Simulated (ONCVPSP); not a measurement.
## Pseudopotential generation for Am (Z = 95): ONCV, PBE, fully relativistic.

ONCVPSP 4.0.1 input, shortened (lines: element, Z, core and valence counts, functional; n l f; lmax; l rc ep ncon nbas qcut; lloc lpopt rc5 dvloc0; l nproj debl; icmod fcfact rcfact), PBE, fully relativistic:

```
  Am 95.00   14    5        4      upf
    1    0    2.00
    2    0    2.00
    2    1    6.00
    3    0    2.00
    3    1    6.00
    3    2   10.00
    4    0    2.00
    4    1    6.00
    4    2   10.00
    4    3   14.00
    5    0    2.00
    5    1    6.00
    5    2   10.00
    5    3    6.00
    6    0    2.00
    6    1    6.00
    6    2    1.00
    7    0    1.50
    7    1    0.50
    2
    0    2.55    0.00    3    6    5.80
    1    2.45    0.00    4    7    4.40
    2    2.70    0.00    4    7    3.20
    4    4    1.70    0.00
    0    2    3.90
    1    2    0.50
    2    2    3.80
    3    5.75    1.30
```

Open shells are filled in proportion to 2j + 1.

All-electron outer shells of the reference configuration (PBE, scalar-relativistic, ld1.x):

```csv
shell,level (eV),outermost node (bohr),outermost maximum (bohr)
5d,-116.44,0.41,0.75
6s,-54.83,0.73,1.26
6p,-26.12,0.83,1.50
5f,-6.78,0.41,0.95
7s,-4.94,1.64,3.27
6d,-2.70,1.00,2.24
7p,-1.48,2.09,4.75
```

(1) Estimate the cutoffs (Ha) at which the residual kinetic energy of the hardest occupied pseudo-wave falls to 1 and 0.1 mHa per electron.

(2) What does a ghost test show?

(3) Tests: 6s2 6p6 6d1 7s2 7p0; 6s2 6p6 6d1 7s1 7p0; 6s2 6p6 6d1 7s0 7p0; 6s2 6p6 6d2 7s0 7p0. Which has the largest error in its energy relative to the reference configuration, and how large is it?

Results:

(1) 8.9 Ha and 17 Ha.

(2) No bound ghost flagged; no localised positive-energy state flagged.

(3) 6s2 6p6 6d1 7s0 7p0, with +16 meV (all-electron minus pseudo) on +18.03 eV.

Time and hardware: the ONCVPSP run behind this needed 9.4 s of wall time on one thread (processor not recorded).
